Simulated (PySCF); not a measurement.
Choosing a molecule for a target property.

Species are written as SMILES; each is one conformer at its optimised geometry, gas phase, non-relativistic unless stated; the electronic structure was computed with PySCF and density fitting.

Dipoles, sizes and rotational constants follow the conformer. The torsions of the flexible species, by atom-mapped SMILES:
- `[CH:1]#[C:2][c:3]1[cH:4][cH:5][c:6]([CH2:7][CH3:8])[cH:9][cH:10]1`: C5–C6–C7–C8 -89°
- `[CH2:1]=[CH:2][C:3]1=[CH:4][CH:5]=[CH:6][CH:7]=[CH:8][C:9]1=[CH2:10]`: C1–C2–C3–C4 167°
- `[N:1]#[C:2][CH2:3][C@H:4]([OH:5])[C:6]([F:7])([F:8])[F:9]`: C2–C3–C4–O5 -171°, C3–C4–C6–F7 50°, H–O5–C4–C3 -175°
- `[CH3:1][C:2]([CH3:3])([CH3:4])[O:5][C:6]([CH3:7])([CH3:8])[CH3:9]`: C1–C2–O5–C6 -47°, C2–O5–C6–C7 -47°
- `[CH:1]#[C:2][C:3](=[O:4])[O:5][CH3:6]`: C2–C3–O5–C6 180°
- `[CH2:1]=[CH:2][c:3]1[cH:4][cH:5][c:6]2[c:7]([cH:8]1)[CH2:9][CH2:10]2`: C1–C2–C3–C4 176°
- `[CH3:1][S:2][CH2:3][P@@:4]1(=[O:5])[CH:6]=[C:7]1[CH:8]([CH3:9])[CH3:10]`: C1–S2–C3–P4 -51°, S2–C3–P4–O5 -49°, C6–C7–C8–C9 116°

Question: Wanted: smallest rotational constant between 0.8 GHz and 1.5 GHz (GFN2-xTB) and HOMO energy below -8 eV (PBE0/pcSseg-1), at GFN2-xTB geometries. Which candidate meets both?
A. `C#CC(=O)OC`
B. `CCC#Cc1ccccc1`
C. `N#C[C@@H]1C=COC1`
D. `C#Cc1ccc(CC)cc1`
E. `CC(C)(C)OC(C)(C)C`
F. `N#CC[C@H](O)C(F)(F)F`
G. `C=CC1=CC=CC=CC1=C`

Answer: F. Computed values:
```csv
species,smallest rotational constant,HOMO energy
CCC#Cc1ccccc1,0.509 GHz,-6.54 eV
C#Cc1ccc(CC)cc1,0.639 GHz,-6.68 eV
C=CC1=CC=CC=CC1=C,0.887 GHz,-5.79 eV
N#CC[C@H](O)C(F)(F)F,1.044 GHz,-9.31 eV
CC(C)(C)OC(C)(C)C,1.099 GHz,-7.10 eV
N#C[C@@H]1C=COC1,1.804 GHz,-6.99 eV
C#CC(=O)OC,1.978 GHz,-8.33 eV
```

Question: Wanted: HOMO–LUMO gap between 6.4 eV and 8 eV (PBE0/pcSseg-1) and dipole moment above 0.6 D (PBE0/pcSseg-1), at GFN2-xTB geometries. Which candidate meets both?
A. `C=CC1=CC=CC=CC1=C`
B. `C=Cc1ccc2c(c1)CC2`
C. `C#Cc1ccc(CC)cc1`
D. `N#C[C@@H]1C=COC1`
E. `N#CC[C@H](O)C(F)(F)F`
F. `CSC[P@@]1(=O)C=C1C(C)C`

Answer: D. Computed values:
| species | HOMO–LUMO gap | dipole moment |
| --- | --- | --- |
| C=CC1=CC=CC=CC1=C | 4.09 eV | 0.30 D |
| C=Cc1ccc2c(c1)CC2 | 5.39 eV | 0.82 D |
| C#Cc1ccc(CC)cc1 | 5.79 eV | 1.27 D |
| CSC[P@@]1(=O)C=C1C(C)C | 5.89 eV | 4.97 D |
| N#C[C@@H]1C=COC1 | 7.00 eV | 3.45 D |
| N#CC[C@H](O)C(F)(F)F | 9.85 eV | 3.81 D |

Timing: 9 timed runs behind this (PBE0/pcSseg-1 NMR shielding; inputs of 10 to 27 atoms) needed 7.7 s to 1.7 min of wall time each (median 41 s), on one thread of Arm Neoverse V1 or Arm Neoverse V2 (where recorded). Some hosts were shared with other jobs, which can slow a run.
